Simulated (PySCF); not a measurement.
Someone meant to run R2SCAN/6-311G** in PySCF on F₂Si, charge +1, doublet, geometry from GFN2-xTB (a state made from the parent by changing its charge; the spin is typed, not shown lowest).

The PySCF input:
```python
from pyscf import gto, scf, dft

mol = gto.M(
    atom='''
F    -1.315517   -0.404628    0.010450
Si   -0.017402    0.449927    0.037357
F     1.342587   -0.295259   -0.068561
''',
    basis='6-311g**',
    spin=1,
    verbose=4,
)

mf = dft.UKS(mol)
mf.xc = 'r2scan'
mf.kernel()
mf.analyze()
```

What the program printed (banner, timings and long lists left out):

```
Traceback (most recent call last):
  File "input.py", line 3, in <module>
  File "site-packages/pyscf/gto/mole.py", line 119, in M
  File "site-packages/pyscf/gto/mole.py", line 2604, in build
  File "site-packages/pyscf/gto/mole.py", line 2392, in nelec
RuntimeError: Electron number 32 and spin 1 are not consistent
Note mol.spin = 2S = Nalpha - Nbeta, not 2S+1
```

Problem. Find the mistake and give the fix.

Solution. The charge was left out. The program stops before any SCF cycle: `RuntimeError: Electron number 32 and spin 1 are not consistent`. Mend: charge=1.
```diff
     basis='6-311g**',
+    charge=1,
     spin=1,
```
The mended run converges to -488.82421 Eh.
